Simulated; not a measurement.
Basis sets compared for ZnMe(nPr) (C₄H₁₀Zn). Total charge 0; singlet. Geometry PBE-D4/def2-SVP. The program on 4 threads of AMD EPYC 7B13 on a shared host; times are rough, and most runs start from earlier orbitals.

```xyz
15

C    -2.4589   -1.9163    1.6099
C     0.4266   -0.3808   -0.5333
C     0.7159    1.1073   -0.2734
C     1.8529    1.6696   -1.1326
Zn   -1.0196   -1.1493    0.5412
H    -3.3915   -1.3203    1.5212
H    -2.1886   -1.9547    2.6862
H    -2.6937   -2.9527    1.2879
H     0.1820   -0.5341   -1.6100
H     1.3499   -0.9800   -0.3569
H     0.9637    1.2658    0.8005
H    -0.2024    1.7111   -0.4512
H     1.6217    1.5703   -2.2143
H     2.0415    2.7440   -0.9258
H     2.8004    1.1199   -0.9493
```

Binding counts from free atoms (C triplet, Zn singlet, H doublet) in the same basis, without a counterpoise term.

```csv
level,functions,energy (Eh),HOMO (eV),LUMO (eV),binding per atom (eV),wall time
PBE-D4/def2-SVP,137,-1936.9593,-5.57,-0.26,3.83,1.3 s
PBE0-D4/def2-SVP,137,-1937.0205,-6.73,0.44,3.80,1.7 s
```

(1) Estimate the rows for PBE-D4/def2-TZVP (with forces), PBE0-D4/def2-TZVP.

Answers

(1) 
| level | functions | energy (Eh) | HOMO (eV) | LUMO (eV) | binding per atom (eV) | wall time |
| --- | --- | --- | --- | --- | --- | --- |
| PBE-D4/def2-TZVP (with forces) | 232 | -1937.3967 | -5.71 | -0.69 | 3.79 | 2.6 s |
| PBE0-D4/def2-TZVP | 232 | -1937.4428 | -6.81 | 0.04 | 3.75 | 3.8 s |
